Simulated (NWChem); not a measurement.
BH2OClF2; SMILES of its parts FB(Cl)F.O

```xyz
7

B      0.2675     0.2292     0.0037
F      0.7250     0.7537     1.1623
F      0.7649     0.7585    -1.1357
Cl    -0.0625    -1.5450    -0.0030
O     -1.3725     0.9867    -0.0278
H     -1.3480     1.6137    -0.7741
H     -1.4285     1.5206     0.7860
```
Atoms are numbered in this order, from 1.

All runs: NWChem. Pople sets run with spherical d functions. Coordinates come from a B3LYP/6-31G* (spherical d) optimisation. Atomic charges in e: unrestrained fits to the electrostatic potential beside Mulliken populations; buried atoms are poorly determined by the fit.

For level B3LYP/def2-SVP:

```yaml
ESP B1: 0.70
Mulliken B1: 0.20
Mulliken F2: -0.15
Mulliken F3: -0.15
Mulliken Cl4: -0.17
ESP O5: -0.60
Mulliken O5: -0.15
```

### Question
Estimate the same quantities for level Hartree-Fock/6-31G*.

### Answer
The ESP B1 is 0.91 and the Mulliken B1 is 1.04. The Mulliken F2 is -0.43. The Mulliken F3 comes out as -0.43. The Mulliken Cl4 is -0.31, the ESP O5 comes out as -0.71 and the Mulliken O5 is -0.89.
